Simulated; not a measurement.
The numbers below are computed, except where a source is named.
Species: Pa I. Configuration: [Rn] 5f2 6d1 7s2 (the NIST ground configuration).

Code: a radial shooting solver on a logarithmic mesh with Libxc functionals. Model: scalar-relativistic Kohn-Sham, BLYP, spin-polarised, spherical densities, point nucleus; open shells are filled with parallel spins first (spin-orbit coupling, left out, can overturn this in heavy ions).

Energy parts (eV):
total: -740345.27
kinetic: 867937.79
electron-nucleus: -1871754.96
Hartree: 276095.67
exchange-correlation: -12623.77

Orbitals (lengths in bohr, moments of r in powers of bohr; r(90%) holds 90 % of the orbital's charge):
orbital,occ.,eigenvalue (eV),<r^2>,r(90%),<r>
1s up,1,-113063.9,0.0002694,0.0256,0.01386
1s down,1,-113063.9,0.0002694,0.0256,0.01386
2s up,1,-21051.11,0.004033,0.0909,0.05821
2s down,1,-21051.10,0.004033,0.0909,0.05821
2p up,3,-17542.53,0.003591,0.0885,0.05412
2p down,3,-17542.52,0.003591,0.0885,0.05412
3s up,1,-5293.823,0.02584,0.221,0.1502
3s down,1,-5293.671,0.02584,0.221,0.1502
3p up,3,-4317.682,0.02763,0.231,0.1543
3p down,3,-4317.525,0.02762,0.231,0.1543
3d up,5,-3459.326,0.02299,0.217,0.1403
3d down,5,-3459.200,0.02299,0.217,0.1403
4s up,1,-1338.191,0.1197,0.466,0.3258
4s down,1,-1338.080,0.1197,0.466,0.3258
4p up,3,-1019.373,0.1396,0.506,0.3507
4p down,3,-1019.280,0.1396,0.506,0.3507
4d up,5,-694.5584,0.1527,0.539,0.3643
4d down,5,-694.4566,0.1527,0.539,0.3643
4f up,7,-348.4766,0.1539,0.562,0.3623
4f down,7,-348.3207,0.1539,0.562,0.3622
5s up,1,-294.5292,0.5196,0.963,0.6819
5s down,1,-293.9862,0.5187,0.962,0.6814
5p up,3,-196.8108,0.6625,1.09,0.7684
5p down,3,-196.0848,0.6610,1.09,0.7675
5d up,5,-93.1101,0.9357,1.32,0.9076
5d down,5,-92.1733,0.9328,1.32,0.9061
5f up,2,-2.5143,3.330,2.67,1.608
5f down,0,-1.4206,3.609,2.78,1.651
6s up,1,-45.9189,2.539,2.14,1.508
6s down,1,-44.7360,2.545,2.14,1.509
6p up,3,-22.5761,3.908,2.69,1.863
6p down,3,-21.4880,3.944,2.71,1.870
6d up,1,-2.4412,12.92,5.19,3.285
6d down,0,-1.7988,14.95,5.64,3.503
7s up,1,-4.1755,18.95,5.99,4.092
7s down,1,-3.7529,20.25,6.22,4.224

The highest occupied level is 6d up at -2.441 eV. Summed over all electrons, <r^2> = 107.0 bohr^2, which gives a Langevin (diamagnetic) susceptibility term of -84.7 x 10^-6 cm^3/mol.

The calculation behind this took 0.39 s of wall time on one thread (processor not recorded).
